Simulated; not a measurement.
Og, 118 electrons, occupied as [Rn] 5f14 6d10 7s2 7p6 (a chosen configuration; the ground configuration is not known). All-electron calculation, Dirac Kohn-Sham, PBEsol, spin-unpolarised, spherical densities, finite nucleus; Fermi nuclear charge, rms radius 6.14 fm (estimated from 0.836 A^(1/3) + 0.57 fm). Program: a radial shooting solver on a logarithmic mesh with Libxc functionals.

Radial electron density D(r) = 4 pi r^2 rho(r):

r (bohr)   D(r) (e/bohr)
0.0009489          101.4
0.001114           116.1
0.001296           131.0
0.001521           147.5
0.001785           164.3
0.002095           181.0
0.002458           196.7
0.002885           210.5
0.003386           221.6
0.003973           228.9
0.004662           231.6
0.005471           229.3
0.006421           222.4
0.007535           212.0
0.008772           201.0
0.01029            191.1
0.01208            186.3
0.01418            189.2
0.01664            200.2
0.01952            216.6
0.02291            232.7
0.02688            241.3
0.03155            237.5
0.03702            223.1
0.04345            207.5
0.05099            203.1
0.05983            216.0
0.06965            236.9
0.08174            248.8
0.09592            235.7
0.1126             203.9
0.1321             179.6
0.155              181.3
0.1819             196.0
0.2135             191.5
0.2505             155.4
0.294              111.1
0.345              87.51
0.4049             85.92
0.4751             85.79
0.5531             75.22
0.6491             57.53
0.7617             42.09
0.8939             31.73
1.049              24.46
1.231              18.46
1.445              13.37
1.695              9.367
1.989              6.429
2.334              4.331
2.74               2.827
3.215              1.740
3.743              1.005
4.392             0.4963
5.154             0.2084
6.048            0.07296
7.098            0.02066
8.329           0.004520
9.775          0.0007309

D(r) has 5 maxima, at r = 0.00470, 0.0278, 0.0817, 0.194, 0.442 bohr, and minima at 0.0124, 0.0490, 0.141, 0.377 bohr, inside which lie 2.36, 10.38, 30.19, 63.89 electrons.

Run time: the calculation behind this needed 0.26 s (wall time) on one thread (processor not recorded).
